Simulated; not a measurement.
All-electron atom: the uranium ion U28+ in [Kr] 4d10 4f14 5s2 5p1 6d1 (not the ground configuration). Calculated with a radial shooting solver on a logarithmic mesh with Libxc functionals: Dirac Kohn-Sham, LDA (Slater exchange, Perdew-Wang correlation), spin-unpolarised, spherical densities, point nucleus; open shells are shared between the two j in proportion to 2j + 1.

Normalised radial functions P(r) = r R(r) (large component), r in bohr:

r            5p1/2
0.000547    0.0175
0.0007237   0.0222
0.0009576   0.0283
0.001267    0.0365
0.001676    0.0475
0.002218    0.0624
0.002935    0.0828
0.003883    0.1105
0.005138    0.1480
0.006798    0.1976
0.008995    0.2604
0.0119      0.3346
0.01575     0.4109
0.02083     0.4675
0.02757     0.4663
0.03648     0.3569
0.04826     0.1018
0.06386    -0.2689
0.08449    -0.5969
0.1118     -0.6115
0.1479     -0.1309
0.1957      0.6129
0.259       0.9310
0.3426      0.2983
0.4533     -0.8833
0.5998     -1.5420
0.7936     -1.1867
1.05       -0.4680
1.389      -0.0868
1.838      -0.0062
2.432      -0.0001
3.218      0.0000

5p1/2: eigenvalue -918.65 eV, 3 radial nodes at r = 0.0524, 0.156, 0.369 bohr, <r> = 0.630 bohr, 90 % of the charge inside 0.884 bohr.

Timing: the calculation behind this needed 0.17 s (wall time) on one thread (processor not recorded).
